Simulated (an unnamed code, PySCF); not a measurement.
C₃H₈Cl₂GaN, singlet, geometry from GFN2-xTB (such geometries of metal compounds can be far from the true shape). Base run: CASSCF(4,3)/STO-3G (PySCF).

The PySCF input:
```python
from pyscf import gto, scf, mcscf
import numpy

mol = gto.Mole()
mol.atom = '''
    Ga    0.26763290    0.20624365    0.49116264
    Cl   -0.61497072   -1.19097338    1.77328956
    Cl    1.29855822    1.79717564    1.38797134
    N     0.47267951    0.16058380   -1.35733737
    C    -0.35001371   -0.52869348   -2.34487038
    C    -0.72747507   -1.90212206   -1.80618042
    C    -1.60075892    0.27233043   -2.70698822
    H     0.76097609    1.07397459   -1.70351513
    H     0.26437321   -0.65435054   -3.24954553
    H    -1.19080324   -2.50759806   -2.58073680
    H     0.16564804   -2.40948306   -1.44106681
    H    -1.42775459   -1.78546821   -0.97780574
    H    -2.20225923   -0.26460120   -3.43626394
    H    -2.19668486    0.43416160   -1.80546726
    H    -1.33037293    1.24119731   -3.12348027
'''
mol.basis = 'sto-3g'
mol.verbose = 4
mol.build()

mf = scf.RHF(mol)
mf.kernel()
mc = mcscf.CASSCF(mf, 3, 4)
mc.fix_spin_(ss=0.0)
mc.kernel()
occ = numpy.linalg.eigvalsh(mc.fcisolver.make_rdm1(mc.ci, mc.ncas, mc.nelecas))[::-1]
ss = mc.fcisolver.spin_square(mc.ci, mc.ncas, mc.nelecas)[0]
print('natural occupations', occ.round(4), ' <S^2>', round(ss, 4))
```

Programs used: unnamed code, PySCF; a row that names a program was run with it.

The base run was repeated with changes; each row names its change, and settings that it needs were set with it.

```json
[
 {"change": "base", "ΔE vs base (mEh)": "0.000", "natural occupations": "2.00 1.97 0.03", "<S^2> of the state": "0.00", "outcome": "converged"},
 {"change": "active space = 4 electrons, 4 orbitals", "ΔE vs base (mEh)": "___", "natural occupations": "___", "<S^2> of the state": "0.00", "outcome": "converged"},
 {"change": "start = MP2 natural orbitals", "ΔE vs base (mEh)": "0.000", "natural occupations": "2.00 1.97 0.03", "<S^2> of the state": "0.00", "outcome": "converged"},
 {"change": "code = unnamed", "ΔE vs base (mEh)": "0.028", "natural occupations": "-", "<S^2> of the state": "-", "outcome": "converged"},
 {"change": "fix_spin_ = off", "ΔE vs base (mEh)": "0.000", "natural occupations": "2.00 1.97 0.03", "<S^2> of the state": "0.00", "outcome": "converged"},
 {"change": "active space = 10 electrons, 9 orbitals", "ΔE vs base (mEh)": "-", "natural occupations": "-", "<S^2> of the state": "-", "outcome": "not converged"},
 {"change": "solver = newton", "ΔE vs base (mEh)": "0.000", "natural occupations": "2.00 1.97 0.03", "<S^2> of the state": "0.00", "outcome": "converged"},
 {"change": "conv_tol = 1e-5", "ΔE vs base (mEh)": "-", "natural occupations": "-", "<S^2> of the state": "-", "outcome": "not converged"},
 {"change": "active space = 8 electrons, 7 orbitals", "ΔE vs base (mEh)": "-", "natural occupations": "-", "<S^2> of the state": "-", "outcome": "not converged"},
 {"change": "code = unnamed; correction = SC-NEVPT2, all electrons", "ΔE vs base (mEh)": "___", "natural occupations": "-", "<S^2> of the state": "-", "outcome": "converged"},
 {"change": "state_average = 2 states", "ΔE vs base (mEh)": "23.582", "natural occupations": "-", "<S^2> of the state": "-", "outcome": "converged"}
]
```

Q: Complete the blanks.

A: 
- active space = 4 electrons, 4 orbitals, ΔE vs base (mEh): -16.531
- active space = 4 electrons, 4 orbitals, natural occupations: 1.97 1.96 0.04 0.03
- code = unnamed; correction = SC-NEVPT2, all electrons, ΔE vs base (mEh): -250.2

Active orbitals are taken around the Fermi level unless the row says otherwise; CASSCF can end in different local minima, and two programs can end on different orbitals. State-averaged rows give the lowest state.
